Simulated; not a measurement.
Isoelectronic series with 9 electrons, all held in the configuration [He] 2s2 2p5, which need not be the ground one along the series. Calculated with a radial shooting solver on a logarithmic mesh with Libxc functionals: scalar-relativistic Kohn-Sham, r2SCAN, spin-unpolarised, spherical densities, finite nucleus; meta-GGA in the generalised Kohn-Sham scheme; Fermi nuclear charge, rms radius of each element as measured or else 0.836 A^(1/3) + 0.57 fm. Total energies (hartree) and orbital eigenvalues (Ry):

| ion | E (hartree) | 2p | 2s | 1s |
|---|---|---|---|---|
| F | -99.77706 | -0.84935 | -2.32044 | -49.22415 |
| Si5+ | -279.96671 | -13.94653 | -17.22507 | -139.8674 |
| K10+ | -555.20408 | -39.77059 | -44.98564 | -281.4560 |
| Cr15+ | -926.43232 | -78.24709 | -85.61750 | -474.4067 |
| Cu20+ | -1395.05707 | -129.4466 | -139.3404 | -719.5282 |
| Se25+ | -1962.89929 | -193.4851 | -206.4676 | -1017.902 |
| Ru35+ | -3405.76508 | -360.7112 | -382.6426 | -1780.167 |
| In40+ | -4286.81730 | -464.2939 | -492.7979 | -2247.743 |
| Xe45+ | -5279.27258 | -581.5059 | -618.6020 | -2776.034 |
| Pr50+ | -6387.7501 | -712.6248 | -760.9392 | -3367.930 |
| Gd55+ | -7617.6475 | -857.9626 | -920.8650 | -4026.830 |
| Tm60+ | -8975.4841 | -1017.866 | -1099.666 | -4756.909 |
| W65+ | -10468.8196 | -1192.719 | -1298.874 | -5563.019 |
| Au70+ | -12106.8537 | -1382.945 | -1520.378 | -6451.162 |
| Po75+ | -13900.4099 | -1589.009 | -1766.460 | -7428.422 |
| Ac80+ | -15862.8184 | -1811.419 | -2039.971 | -8503.648 |
| Pu85+ | -18009.6586 | -2050.735 | -2344.371 | -9687.149 |
| Es90+ | -20363.0385 | -2307.558 | -2684.461 | -10994.13 |

Run times: 18 timed runs behind this took 0.04 to 0.05 s of wall time each (median 0.04 s), on one thread (processor not recorded).
